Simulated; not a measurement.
The numbers below are computed, except where a source is named.
Removal energies from the polonium ion Po6+, [Xe] 4f14 5d10, by Delta-SCF beside the eigenvalue of the level emptied. Code: a radial shooting solver on a logarithmic mesh with Libxc functionals. Model: non-relativistic Kohn-Sham, PBE, spin-polarised, spherical densities, point nucleus. Open shells are filled with parallel spins first.

removed from          final configuration  Delta-SCF (eV)  -eigenvalue (eV)
5d                          [Xe] 4f14 5d9          112.07            102.94
5p            [Kr] 4d10 4f14 5s2 5p5 5d10          175.76            165.56
5s            [Kr] 4d10 4f14 5s1 5p6 5d10          213.70            203.11
4f                         [Xe] 4f13 5d10          280.96            262.82

Timing: 5 timed runs behind this took 0.15 to 0.16 s of wall time each (median 0.16 s), on one thread (processor not recorded).
